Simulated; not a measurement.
Fractional charge and spin in the 6d shell of bohrium: the spin-up occupation runs from 3 to 4 and the spin-down occupation from 0 to 1; the fullest corner is Bh, [Rn] 5f14 7s2 6d(up 4, down 1). All-electron calculation, scalar-relativistic Kohn-Sham, PBEsol, spin-polarised, spherical densities, point nucleus. Program: a radial shooting solver on a logarithmic mesh with Libxc functionals. Energy (eV) minus the two flat planes that join the four corners (they meet along the diagonal where the two added fractions sum to one electron); zero is where a piecewise linear energy would lie.

\begin{tabular}{lrrrrr}
down \ up & 3 & 3.25 & 3.5 & 3.75 & 4 \\ \hline
0 & 0.000 & -0.928 & -1.227 & -0.912 & 0.000 \\
0.25 & -0.889 & -1.161 & -0.822 & 0.113 & -0.767 \\
0.5 & -1.175 & -0.809 & 0.150 & -0.708 & -1.009 \\
0.75 & -0.873 & 0.112 & -0.721 & -1.000 & -0.745 \\
1 & 0.000 & -0.807 & -1.062 & -0.785 & 0.000 \\
\end{tabular}

Corners above the fullest one (they belong to Bh+ and the next ion): (up 4, down 0) 7.421 eV, (up 3, down 1) 9.172 eV, (up 3, down 0) 26.162 eV. With half an added electron in each spin the energy lies 0.150 eV from the planes, and with half an added electron in spin up alone -1.227 eV. The planes are only a guide here: the flat-plane condition holds for ground states with one frontier orbital, while this shell is degenerate and averaged over m.

Cost: 25 timed runs behind this needed 0.51 to 0.56 s of wall time each (median 0.54 s), on one thread (processor not recorded).
